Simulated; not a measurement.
`C[SiH](F)N[SiH2]F` → `CN[SiH2]F` + `F[SiH]` at 298.15 K and 1 bar (silylene formation by 1,1-elimination).

Computed with an electronic-structure code on PBE0-D4/def2-TZVP structures; ΔE is electronic, products minus reactants. CCSD(T)/CBS is the MP2 limit (def2-TZVPP, def2-QZVPP) plus CCSD(T) − MP2 in def2-TZVPP, frozen cores. This one scheme is used for every species. One conformer a species, not always the lowest.

```json
{"species": "`C[SiH](F)N[SiH2]F`", "CCSD(T)/CBS energy (Eh)": "-874.92850", "H − E (kJ/mol)": "251.9", "S (J/(mol·K))": "396.1"}
{"species": "`CN[SiH2]F`", "CCSD(T)/CBS energy (Eh)": "-485.32263", "H − E (kJ/mol)": "214.8", "S (J/(mol·K))": "317.3"}
{"species": "`F[SiH]`", "CCSD(T)/CBS energy (Eh)": "-389.46371", "H − E (kJ/mol)": "32.3", "S (J/(mol·K))": "239.1"}
```

H − E and S are ideal-gas, rigid-rotor, harmonic terms from PBE0-D4/def2-TZVP, for one conformer and one mirror image of each species. 1 Eh = 2625.50 kJ/mol, R = 8.31446 J/(mol·K).

Question: By hand: ΔE, ΔH, ΔS and ΔG.

Answer: ΔE = (-485.32263) + (-389.46371) − (-874.92850) = 0.14216 Eh = 373.2 kJ/mol. Δ(H − E) = 214.8 + 32.3 − 251.9 = -4.8, so ΔH = 368.4 kJ/mol. ΔS = 317.3 + 239.1 − 396.1 = 160.3 J/(mol·K). ΔG = 368.4 − 298.15 × (160.3)/1000 = 320.6 kJ/mol.

Question: By hand: the equilibrium constant, and the temperature at which ΔG would vanish if ΔH and ΔS stayed fixed.

Answer: log₁₀ K = −ΔG/(RT ln 10) = -56.2. ΔG = 0 at ΔH/ΔS = 2298 K.

The number of gas molecules changes by +1, which sets the sign of ΔS. A doubt of 5 kJ/mol in ΔE shifts log₁₀ K by 0.9 here. Other conformers and mirror images would add mixing entropy, several J/(mol·K) or more a flexible species. Modes under 60 cm⁻¹, often nearly free rotors, make the harmonic entropy too high. These are equilibria of isolated gas molecules and say nothing of rates. Largest T1 diagnostic: 0.015 (customary marks: 0.02 for closed shells, 0.045 for open ones).

Wall times of runs on species here (3 to 13 atoms): PBE0-D4/def2-TZVPP single point (3 runs), 0.4 to 7.5 s each on 2 threads, plus one NVIDIA H100 GPU for one of the runs; PBE0-D4/def2-TZVP vibrational analysis (3 runs), 3.7 s to 3.2 min each on 2 threads, plus one NVIDIA H100 GPU for one of the runs. The processor was AMD EPYC 7R13 (where recorded). Some hosts and some GPUs were shared, and the program was a development build.
